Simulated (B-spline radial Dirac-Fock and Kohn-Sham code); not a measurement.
**Binding energies of Po³⁵⁺**

System: the Po³⁵⁺ ion, configuration [Kr] 4d10 4f3; nuclear rms radius 5.5628 fm (A = 209).

Model: relaxed Dirac-Fock hole states (ΔSCF) with Breit and QED corrections and a finite nucleus. Program: a B-spline atomic structure program. Correlation energy is missing from these numbers. Energies are counted from the vacuum level.

All terms are in eV, carry their sign (relaxation lowers the binding energy) and add up to the binding energy; ⟨r⟩ is the mean radius of the orbital in the initial state.

```
subshell  −ε (Koopmans)  relaxation    Breit      QED  binding energy  ⟨r⟩ (bohr)
       K        95086.7      -73.32  -351.26  -185.86         94476.3       0.016
      L1        18423.9      -34.81   -42.25   -29.06         18317.7       0.065
      L2        17731.3      -39.94   -69.48    -1.15         17620.7       0.053
      L3        15272.3      -35.46   -39.91    -3.40         15193.5       0.062
      M1         5557.6      -12.23    -8.50    -6.89          5530.0       0.167
      M2         5247.7      -13.34   -14.07    -0.47          5219.8       0.158
      M3         4682.8      -11.57    -7.70    -0.90          4662.6       0.174
      M4         4185.1      -14.16    -6.33     0.50          4165.1       0.151
      M5         4067.0      -13.49    -4.26     0.19          4049.5       0.156
      N1         2243.2       -2.30    -2.38    -1.99          2236.6       0.353
      N2         2104.7       -2.41    -3.85    -0.12          2098.3       0.351
      N3         1942.5       -1.98    -2.03    -0.26          1938.2       0.377
      N4         1717.1       -2.19    -1.53     0.13          1713.5       0.370
      N5         1684.6       -2.02    -0.96     0.05          1681.6       0.378
    N6,7         1420.0       -2.41    -0.12     0.10          1417.5       0.356
```

For the deepest level, K (1s), the Breit terms make up -0.372 % of the binding energy, QED -0.197 % and orbital relaxation -0.078 %.

Spin-orbit splittings: 2p 2427.2 eV, 3p 557.2 eV, 3d 115.6 eV, 4p 160.1 eV, 4d 31.83 eV.

Going to the tabulated ground configuration of the next ion removes an electron from N6,7 (4f), computed at 1417.5 eV. NIST lists 1440 ± 70 eV as the ionisation energy of this species (theoretical), +22.48 eV from the computed value, within the stated uncertainty.
